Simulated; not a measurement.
Isomers of CH7NSSi2, relaxed with PBE0-D4/def2-TZVP; electronic energies, one conformer each and not always the lowest. Functionals use def2-TZVPP; CBS adds triple-zeta CCSD(T) − MP2 to the MP2 limit of def2-TZVPP and def2-QZVPP.

(1) Order them by energy at frozen-core CCSD(T)/CBS, lowest first. (Best estimate.)
A. `C[Si@@H]1S[Si@@H]1N`
B. `[SiH3][SiH]1NCS1`
C. `C1N[SiH2]S[SiH2]1`
D. `N[SiH]1[SiH2]CS1`
E. `N=C([SiH3])S[SiH3]`
F. `S[SiH]1C[SiH2]N1`

(2) How do B3LYP, HF/CBS(def2), MP2/CBS(def2), PBE0-D4 place them (kJ/mol, against `S[SiH]1C[SiH2]N1`)? (Estimate.)

## Answers

(1) F (0.0 kJ/mol), A (39.2 kJ/mol), C (47.5 kJ/mol), D (114.4 kJ/mol), B (209.6 kJ/mol), E (293.6 kJ/mol).

(2) The program gave:
| isomer | B3LYP | HF/CBS(def2) | MP2/CBS(def2) | PBE0-D4 |
| --- | --- | --- | --- | --- |
| `C[Si@@H]1S[Si@@H]1N` | 32.9 | 56.8 | 40.1 | 26.5 |
| `N[SiH]1[SiH2]CS1` | 109.5 | 128.7 | 120.9 | 103.1 |
| `[SiH3][SiH]1NCS1` | 197.9 | 208.3 | 222.1 | 195.9 |
| `N=C([SiH3])S[SiH3]` | 270.0 | 288.8 | 312.4 | 294.7 |
| `C1N[SiH2]S[SiH2]1` | 46.1 | 42.4 | 49.0 | 42.0 |

B3LYP here is the variant with VWN-RPA as its local correlation; programs differ in this.

Wall-clock times of runs on species here (12 atoms): PBE0-D4/def2-TZVPP single point (6 runs), 1.6 to 4.7 s each; CCSD(T)/def2-TZVPP single point (6 runs), 65 s to 4.1 min each. They ran on 4 threads of various AMD EPYC and Arm Neoverse processors. The hosts were shared, so the times are rough. The program was a development build.
